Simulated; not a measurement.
Input:

Input:
```yaml
crystal:
  periodic: [false, false, false]
  atoms:
    - {symbol: C, position_ang: [2.65482464, 0.60617953, -0.46869820]}
    - {symbol: C, position_ang: [1.45565457, -0.21464940, -0.00400056]}
    - {symbol: C, position_ang: [0.13425509, 0.50211657, -0.24165901]}
    - {symbol: C, position_ang: [-1.09223806, -0.27319619, 0.20229246]}
    - {symbol: O, position_ang: [-1.01330587, -1.37383477, 0.69692754]}
    - {symbol: C, position_ang: [-2.42672820, 0.40880534, -0.00796481]}
    - {symbol: H, position_ang: [2.71042546, 1.56197940, 0.05852821]}
    - {symbol: H, position_ang: [2.59713841, 0.82325721, -1.53835334]}
    - {symbol: H, position_ang: [3.59033933, 0.07405965, -0.28890987]}
    - {symbol: H, position_ang: [1.43588541, -1.17777545, -0.51803410]}
    - {symbol: H, position_ang: [1.54791934, -0.44862058, 1.05858876]}
    - {symbol: H, position_ang: [0.00795939, 0.74407910, -1.30409680]}
    - {symbol: H, position_ang: [0.11909622, 1.47198759, 0.27046283]}
    - {symbol: H, position_ang: [-2.56761132, 0.64777003, -1.06495225]}
    - {symbol: H, position_ang: [-2.45658009, 1.35495021, 0.53820845]}
    - {symbol: H, position_ang: [-3.23273324, -0.23654398, 0.33331869]}
basis:
  gaussian:
    orbitals: def2-TZVP
hamiltonian:
  xc: {name: PBE}
relax: {f_tol: 0.003, max_steps: 100}
```

**Question.** Predict the final energy.

**Answer.** -271.52819 Eh (PBE/def2-TZVP). The basis has 246 functions.
